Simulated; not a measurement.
Program: an electronic-structure code.

The input (input.yaml):

```yaml
crystal:
  periodic: [false, false, false]
  atoms:
    - { symbol: O, position_ang: [-0.4835, 2.1619, 0.9946] }
    - { symbol: C, position_ang: [-0.3777, 1.0843, 1.4488] }
    - { symbol: Si, position_ang: [0.6777, -0.1353, 0.5409] }
    - { symbol: F, position_ang: [0.9083, -1.4556, 1.4506] }
    - { symbol: Si, position_ang: [-0.3125, -0.6311, -1.4635] }
    - { symbol: H, position_ang: [-0.8401, 0.7624, 2.3855] }
    - { symbol: H, position_ang: [2.1207, 0.3804, 0.3365] }
    - { symbol: H, position_ang: [-0.3383, 0.5735, -2.357] }
    - { symbol: H, position_ang: [0.4296, -1.6765, -2.1307] }
    - { symbol: H, position_ang: [-1.7011, -1.1152, -1.2028] }
basis:
  gaussian: { orbitals: def2-SVP }
hamiltonian:
  xc: cam_b3lyp
neb:
  order_check: false
  images: 7
  f_tol: 0.05
  max_iterations: 8
  initial_path: idpp
  final_atoms:
    - { symbol: O, position_ang: [-0.4835, 2.1619, 0.9946] }
    - { symbol: C, position_ang: [-0.3777, 1.0843, 1.4488] }
    - { symbol: Si, position_ang: [0.6777, -0.1353, 0.5409] }
    - { symbol: F, position_ang: [-0.04268, -0.57119, -0.84293] }
    - { symbol: Si, position_ang: [2.7435, 0.78643, 0.18479] }
    - { symbol: H, position_ang: [-0.8401, 0.7624, 2.3855] }
    - { symbol: H, position_ang: [0.79084, -1.48176, 1.29205] }
    - { symbol: H, position_ang: [3.46139, 1.00223, 1.48408] }
    - { symbol: H, position_ang: [3.54021, -0.09929, -0.63343] }
    - { symbol: H, position_ang: [2.56956, 2.08339, -0.53504] }
  n_images: 5
```

Command:

```bash
$ dft run input.yaml --threads 2 --pin off --max-ram 3072MiB --backend cpu --events-out ev --progress --plain --runs-dir out
```

Problem. Does this input run?

Solution. The program refused the input.

```
Error: YAML parse error: error: line 35 column 3: unknown field `n_images`, expected one of images, spring, climbing, order_check, relax_end_points, f_tol, exx_force_gate, max_iterations, max_displacement, density_extrapolation, optimiser, initial_path, freeze_fraction, magnetization_jump, magnetization_bend, levels_near_fermi, parallel_images, constraints, final_atoms
  --> <input>:35:3
   |
33 |     - { symbol: H, position_ang: [3.54021, -0.09929, -0.63343] }
34 |     - { symbol: H, position_ang: [2.56956, 2.08339, -0.53504] }
35 |   n_images: 5
   |   ^ unknown field `n_images`, expected one of images, spring, climbing, order_check, relax_end_points, f_tol, exx_force_gate, max_iterations, max_displacement, density_extrapolation, optimiser, initial_path, freeze_fraction, magnetization_jump, magnetization_bend, levels_near_fermi, parallel_images, constraints, final_atoms
```

Run time: the CAM-B3LYP/def2-SVP path search behind this (10 atoms in its input) lasted 0.02 s of wall time on 2 threads of Intel Xeon Platinum 8488C (Sapphire Rapids). The host was shared, and the program was a development build.
